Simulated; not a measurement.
Reaction: CH2S (SMILES S=C) + H+ → CH3S+ (SMILES C=[SH+])
Each species at its own B3LYP-D3(BJ)/def2-TZVP minimum.

Wanted: proton affinity (enthalpy at 298 K, B3LYP-D3(BJ) rigid-rotor harmonic-oscillator terms), positive where energy is released, in kcal/mol. Radicals and triplets start from unrestricted determinants; spin-orbit coupling is neglected. CBS(X,Y): correlation extrapolated as X^-3, Hartree-Fock from the larger set (Q,5: extrapolated as (X+1)exp(-9√X)). A bracket is a step between two methods taken in the basis named. The functionals are non-relativistic, so their misses hold any scalar relativity. Double hybrids freeze cores in their MP2 part. 'core' is core correlation in cc-pwCVTZ (1s frozen past Ne), 'X2C' scalar relativity in cc-pVTZ-DK, both at CCSD(T). The restricted determinant of CH2S (C=S, singlet) is unstable towards broken spin symmetry in at least one set run.

CCSD(T)/CBS(cc-pV(Q+d)Z,cc-pV(5+d)Z) + [CCSDT(Q) - CCSD(T)]/cc-pV(T+d)Z + [CCSDTQ - CCSDT(Q)]/cc-pV(D+d)Z + core + X2C gives 183.3 kcal/mol.

### Question
How far off this value is PBE/def2-TZVPD, in which direction, and which of these levels come nearer: B3LYP/def2-TZVPD, wB97M-V/def2-TZVPD, B2PLYP/def2-TZVPD, CCSD(T)/CBS(cc-pV(Q+d)Z,cc-pV(5+d)Z) + core + X2C?

### Answer
PBE gives 183.6 kcal/mol, 0.3 kcal/mol above it. Differences of the others: B3LYP/def2-TZVPD 1.3; wB97M-V/def2-TZVPD -1.5; B2PLYP/def2-TZVPD -0.2; CCSD(T)/CBS(cc-pV(Q+d)Z,cc-pV(5+d)Z) + core + X2C 0.0 kcal/mol. Nearer than PBE: B2PLYP/def2-TZVPD, CCSD(T)/CBS(cc-pV(Q+d)Z,cc-pV(5+d)Z) + core + X2C.
